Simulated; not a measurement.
Consider the formal exchange of groups at a C–C bond: `C[CH2][Cd][CH3]` + `CCCCC(C)C` → `CCCCC(C)CC` + `[CH3][Cd][CH3]`.

Isolated molecules relaxed with PBE0-D4/def2-TZVP; ΔE leaves out vibrations. CBS: MP2 limit from def2 TZ/QZ plus the TZ coupled-cluster correction, frozen cores. def2 core potentials past Kr. For Cd outer-core shells are correlated without core-valence functions, which leaves a few kJ/mol of doubt a bond. Each species was taken in one conformer, which may not be the lowest.

```csv
level,ΔE (kcal/mol)
MP2/def2-TZVPP,-3.9
HF/CBS(def2),-2.2
```

Q: What does CCSD(T)/CBS give? (An estimate is asked.)

A: The calculation gave: -3.8 kcal/mol. The listed levels differ from it by -0.1, 1.6 kcal/mol.

Largest T1 diagnostic among the species: 0.011.

From BLYP to BHLYP (50 % exact exchange), in def2-TZVPP and without D4, ΔE moves by −1.4 kcal/mol. Leaving LDA and LC-ωPBE aside and taking each functional with its dispersion term where it has one, the values, not all of them listed here, spread over 1.4 kcal/mol, from ωB97M-V to B2PLYP. LDA lies −2.2 kcal/mol from PBE without D4.

CCSD(T)/CBS has its own doubt, a few kJ/mol and more with outer-core shells, so smaller differences from it don't rank the levels.

Wall times of runs on species here (9 to 12 atoms): LC-wPBE/def2-TZVPP single point (2 runs), 1.2 to 2.9 s each; PBE0-D4/def2-TZVP vibrational analysis (2 runs), 48 s to 2.6 min each. They ran on 4 threads of Arm Neoverse V1 (where recorded). Some hosts were shared, and the program was a development build.
